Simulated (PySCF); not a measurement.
The numbers below are computed, except where a source is named.
CH7FGeNSi

CH7FGeNSi is a small molecule (built as: C site whose three back bonds go to SiH3, GeH3, F; end group NH), neutral, doublet. The structure, one conformer, was relaxed in the gas phase by PBE0-D3(BJ)/def2-SVP. No frequency run checks that it is a minimum.

SMILES: [NH][C](F)([SiH3])[GeH3]

```
atom   x (Å)   y (Å)   z (Å)
  C1  -0.505  -0.136   0.230
 Si2   1.031   0.291   1.321
 Ge3  -0.110   0.207  -1.720
  F4  -1.537   0.754   0.579
  N5  -0.796  -1.463   0.366
  H6   1.372   1.731   1.131
  H7   2.171  -0.563   0.888
  H8   0.678   0.031   2.745
  H9  -1.375  -0.179  -2.499
 H10   0.200   1.705  -1.892
 H11   1.091  -0.649  -2.144
 H12  -1.767  -1.563   0.689
```

EPR values by unrestricted B3LYP, IGLO-III on C F N Si, def2-TZVP-core on Ge, pcH-1 on H (-core: s and p functions uncontracted, three tight s functions added).

(1) Predict g and the largest hyperfine couplings. Where does the spin sit?

(2) How do the isotropic couplings move with BHandHLYP?

## Answers

(1) g = 2.0016, 2.0030, 2.0066. The spin sits on N5 (81 %, bonded to 1 C + 1 H) by Mulliken populations.
| atom | isotope | isotropic (MHz) | dipolar, principal values (MHz) |
| --- | --- | --- | --- |
| Si2 | 29Si | -142.5 | -25.7, 12.5, 13.2 |
| N5 | 14N | 27.2 | -35.3, -35.0, 70.3 |
| H12 | 1H | -49.1 | -42.7, -6.0, 48.7 |
| Ge3 | 73Ge | -70.0 | -13.9, 6.6, 7.2 |
| F4 | 19F | -9.5 | -28.8, -25.0, 53.8 |
| C1 | 13C | -32.9 | -10.5, -1.9, 12.4 |

(2) Si2 -142.5 to -134.2 MHz, N5 27.2 to 40.3 MHz, H12 -49.1 to -62.5 MHz, Ge3 -70.0 to -64.7 MHz.

Hyperfine couplings lack scalar relativity, which matters from Cu on.

Run times: of two timed runs behind this (inputs of 12 atoms), the shorter took 2.1 min of wall time and the longer 2.3 min, on one thread of Arm Neoverse V2. The hosts were shared, so the times are rough.
